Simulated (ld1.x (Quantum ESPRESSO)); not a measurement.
## Building the RRKJ potential for C (PBE, scalar-relativistic).

| Quantity | Value |
| --- | --- |
| Element | C |
| Generator | ld1.x (Quantum ESPRESSO) 7.5 |
| Type | norm-conserving RRKJ (Kleinman–Bylander form) |
| Functional | PBE |
| Relativity | scalar-relativistic |
| Frozen core | [He] |
| Valence charge | 4 |
| Reference configuration | 2s2 2p2 |
| Partial waves | 2s (bound): rc 0.40 bohr; 2p (bound): rc 1.95 bohr |
| Local potential | all-electron potential smoothed inside 1.60 bohr (lloc = -2) |
| Core correction | Bessel-smoothed model core inside 0.35 bohr |

All-electron outer shells of the reference configuration (PBE, scalar-relativistic, ld1.x):

```
shell  level (eV)  outermost node (bohr)  outermost maximum (bohr)
   1s     -273.38                      –                      0.17
   2s      -13.75                   0.38                      1.22
   2p       -5.29                      –                      1.20
```

Problem. Does the generator finish with these settings?

Solution. No. ld1.x (Quantum ESPRESSO) 7.5 stopped with "compute_phi: phi has nodes before r_c": the RRKJ expansion in Bessel functions gave a pseudo-wave with a node inside its radius. Before that it printed "This function has    1 nodes for 0 < r <    0.400".

Time and hardware: the calculation behind this lasted 0.07 s of wall time on one thread (processor not recorded).
